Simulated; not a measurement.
Results of a calculation; reference values are marked as such.
Species: Kr3+. Configuration: [Ar] 3d10 4s1.75 4p3 4d0.25 (fractional occupations, a model configuration). Code: a radial shooting solver on a logarithmic mesh with Libxc functionals. Model: scalar-relativistic Kohn-Sham, PBE, spin-polarised, spherical densities, point nucleus; open shells are filled with parallel spins first.

Normalised radial functions P(r) = r R(r), r in bohr:

| r | 3d up | 4s down | 4d down |
|---|---|---|---|
| 0.001598 | 0.0000 | 0.0347 | 0.0000 |
| 0.002114 | 0.0000 | 0.0446 | 0.0000 |
| 0.002775 | 0.0000 | 0.0566 | 0.0000 |
| 0.003642 | 0.0000 | 0.0712 | 0.0000 |
| 0.004819 | 0.0001 | 0.0891 | 0.0000 |
| 0.006326 | 0.0002 | 0.1092 | 0.0001 |
| 0.008303 | 0.0005 | 0.1312 | 0.0001 |
| 0.01099 | 0.0010 | 0.1540 | 0.0003 |
| 0.01442 | 0.0022 | 0.1729 | 0.0006 |
| 0.01893 | 0.0046 | 0.1830 | 0.0012 |
| 0.02504 | 0.0098 | 0.1763 | 0.0025 |
| 0.03287 | 0.0201 | 0.1434 | 0.0052 |
| 0.04315 | 0.0403 | 0.0759 | 0.0105 |
| 0.05709 | 0.0797 | -0.0315 | 0.0207 |
| 0.07494 | 0.1486 | -0.1588 | 0.0385 |
| 0.09836 | 0.2634 | -0.2711 | 0.0680 |
| 0.1301 | 0.4446 | -0.3076 | 0.1142 |
| 0.1708 | 0.6837 | -0.2057 | 0.1738 |
| 0.2242 | 0.9584 | 0.0389 | 0.2388 |
| 0.2967 | 1.2111 | 0.3401 | 0.2889 |
| 0.3894 | 1.3370 | 0.4931 | 0.2896 |
| 0.5152 | 1.2719 | 0.3373 | 0.2110 |
| 0.6763 | 1.0290 | -0.1060 | 0.0487 |
| 0.8877 | 0.6949 | -0.6207 | -0.1785 |
| 1.175 | 0.3728 | -0.9311 | -0.4298 |
| 1.542 | 0.1565 | -0.8779 | -0.6204 |
| 2.024 | 0.0464 | -0.5777 | -0.6902 |
| 2.677 | 0.0082 | -0.2535 | -0.6037 |
| 3.514 | 0.0008 | -0.0720 | -0.4022 |
| 4.613 | 0.0000 | -0.0116 | -0.1917 |
| 6.104 | 0.0000 | -0.0008 | -0.0578 |
| 8.012 | 0.0000 | 0.0000 | -0.0104 |

3d up: eigenvalue -122.95 eV, 0 radial nodes, <r> = 0.555 bohr, 90 % of the charge inside 0.908 bohr. 4s down: eigenvalue -57.239 eV, 3 radial nodes at r = 0.0530, 0.216, 0.640 bohr, <r> = 1.46 bohr, 90 % of the charge inside 2.13 bohr. 4d down (empty): eigenvalue -20.437 eV, 1 radial node at r = 0.721 bohr, <r> = 2.39 bohr, 90 % of the charge inside 3.64 bohr.

Timing: the calculation behind this took 0.17 s of wall time on one thread (processor not recorded).
